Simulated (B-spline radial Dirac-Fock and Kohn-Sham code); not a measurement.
**Elastic scattering of 575 eV positrons by atomic protactinium**

Level of theory: relativistic (Dirac) partial waves in the static field of the Dirac-Fock atom, without polarisation or absorption potentials; a radial B-spline solver.

Input file task.json (cfg lists n, l and occupation; rrms is the nuclear radius in fm):

```json
{"items": [{
  "Z": 91,
  "q": 0,
  "cfg": [[1, 0, 2], [2, 0, 2], [2, 1, 6], [3, 0, 2], [3, 1, 6], [3, 2, 10], [4, 0, 2], [4, 1, 6], [4, 2, 10], [4, 3, 14], [5, 0, 2], [5, 1, 6], [5, 2, 10], [5, 3, 2], [6, 0, 2], [6, 1, 6], [6, 2, 1], [7, 0, 2]],
  "A": 231,
  "rrms": 5.6995,
  "do": "elastic",
  "energies": [[575.0, 1]],
  "theta": [0, 0.5, 1, 2, 4, 8, 12, 16, 24, 32, 45, 60, 75, 90, 105, 120, 135, 150, 165, 180]
}]}
```

Run with: `python xray2_run.py task.json out`

```tsv
θ (°)	dσ/dΩ (Å²/sr)
0	106
0.5	105
1	102
2	90.8
4	59.6
8	18.1
12	6.18
16	2.70
24	0.873
32	0.420
45	0.172
60	0.0818
75	0.0470
90	0.0308
105	0.0223
120	0.0173
135	0.0144
150	0.0127
165	0.0117
180	0.0115
```

Q: What integrated cross sections go with this distribution?

A: The total elastic cross section is 5.31 Å², the first transport cross section 0.472 Å² and the second, weighted with (3/2) sin²θ, 0.869 Å². The mean deflection is ⟨1 − cos θ⟩ = 0.0888, and 2.2 % of the collisions scatter beyond 90°.

Values without a named source are computed, but for edge energies of neutral atoms, which are taken from tables.
